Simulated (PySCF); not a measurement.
# Ds⁷⁵⁺ (darmstadtium, charge +75) across methods

[Ar] 3d10 4s2 4p5, 2P determinant. All numbers are calculated (PySCF 2.14, scalar relativity by spin-free X2C-1e, in an even-tempered Gaussian basis (17 s from 14 bohr⁻², ratio 2.5; 14 p from 19 bohr⁻², ratio 2.5; 7 d from 33 bohr⁻², ratio 2.5; 4 f from 89 bohr⁻², ratio 2.7; 4 g from 130 bohr⁻², ratio 2.7)).

| method | E (hartree) | mean ε 4s β (eV) | mean ε 4p α (eV) | mean ε 4p β (eV) | Σ⟨r²⟩ (bohr²) | ⟨S²⟩ |
| --- | --- | --- | --- | --- | --- | --- |
| PBE | -39405.45 | -7098.4 | -6271.7 | -6263.8 | 0.7085 | 0.750 |
| BHandHLYP | -39402.08 | -7130.4 | -6296.5 | -6287.5 | 0.7087 | 0.750 |
| r2SCAN | -39402.73 | -7102.6 | -6276.3 | -6267.4 | 0.7089 | 0.750 |
| UHF | -39394.36974 | -7160.3 | -6319.5 | -6309.4 | 0.7089 | 0.750 |
| PW91 | -39407.69 | -7099.2 | -6272.3 | -6264.6 | 0.7084 | 0.750 |
| PBE0 | -39403.17 | -7114.4 | -6284.1 | -6275.7 | 0.7086 | 0.750 |

**Question.** Estimate the same row for LDA.

**Answer.** E (hartree) = -39378.16; mean ε 4s β (eV) = -7096.5; mean ε 4p α (eV) = -6271.2; mean ε 4p β (eV) = -6263.6; Σ⟨r²⟩ (bohr²) = 0.7088; ⟨S²⟩ = 0.750.

Spin-orbit coupling, absent here, splits the open shell strongly.

Timing: 7 timed runs behind this took 1.1 to 17 s of wall time each (median 2.9 s), on one thread of Intel Xeon 6975P-C. The hosts were shared with other jobs. Work shared with other runs, such as the integrals, isn't counted.
